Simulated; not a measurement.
Trial structure: C3H9Ge (intended: SMILES C[C](C)[GeH3]), reference geometry (rough xTB geometry).

```xyz
13

C     -0.4378     1.5117    -0.0089
C     -0.1397     0.0580    -0.0181
C     -1.2886    -0.8789     0.1117
Ge     1.6624    -0.6025    -0.1146
H     -1.2060     1.7653    -0.7432
H     -0.8242     1.8306     0.9647
H      0.4551     2.0938    -0.2293
H     -2.1711    -0.4999    -0.4089
H     -1.0332    -1.8607    -0.2789
H     -1.5723    -1.0084     1.1632
H      1.7846    -1.9129     0.6038
H      2.1389    -0.8706    -1.5165
H      2.6320     0.3746     0.4750
```
Charge 0, spin multiplicity 2.

Calculation: B3LYP (VWN5)/def2-TZVP, unrestricted as run.

After 20 energy evaluations the energy has fallen by 2.21 kcal/mol and the intended bonds are there. The end point (Cs): minimum.

Final geometry:
```xyz
13

C     -0.4197     1.5107     0.0856
C     -0.1196     0.0468     0.0884
C     -1.2849    -0.8854     0.1672
Ge     1.6781    -0.6139    -0.2187
H     -0.9650     1.8051    -0.8241
H     -1.0709     1.7822     0.9271
H      0.4754     2.1323     0.1422
H     -1.9101    -0.8207    -0.7364
H     -0.9916    -1.9301     0.2838
H     -1.9429    -0.6256     1.0070
H      1.8567    -1.9878     0.4599
H      1.9852    -0.7990    -1.7264
H      2.7093     0.3855     0.3444
```

At the end point <S²> = 0.75. Bonds are judged by distance (1.2 times the sum of covalent radii, 1.32 for bridging hydrogen, 1.5 where pieces are held stiffly; atoms across a flat four-ring of two O, N, S or halogen bridges, and doubly bridged s-block atoms, are not joined).
